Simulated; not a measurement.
Starting geometry of a relaxation: BH3N (intended: SMILES B[NH]), bond N2-H5 stretched by 0.5 A.

```xyz
5

B     -0.5511    -0.0062     0.0074
N      0.7104    -0.3416    -0.0271
H     -1.4210    -0.8011    -0.0296
H     -0.8998     1.1272     0.0748
H      2.1615     0.0216    -0.0255
```
Charge 0, spin multiplicity 2.

Q: Describe the outcome of relaxing it with PBE0-D3(BJ)/def2-TZVP, unrestricted as run.

A: After 8 energy evaluations the energy has fallen by 57.1 kcal/mol and the intended bonds are there. Against the start: Newly counted as bonds: N2–H5 (1.50 → 1.00 Å). The end point (Cs): minimum.

Final geometry:
Distances (Å): B1–N2 1.329, B1–H3 1.203, B1–H4 1.210, N2–H5 0.999; angles (°): N2–B1–H3 121.4, N2–B1–H4 118.7, H3–B1–H4 120.0, B1–N2–H5 163.5.

Another start of this set ends 9.86 kcal/mol lower at this level ([BH]N; Cs). At the end point <S²> = 0.76. Bonds are judged by distance (1.2 times the sum of covalent radii, 1.32 for bridging hydrogen, 1.5 where pieces are held stiffly; atoms across a flat four-ring of two O, N, S or halogen bridges, and doubly bridged s-block atoms, are not joined).
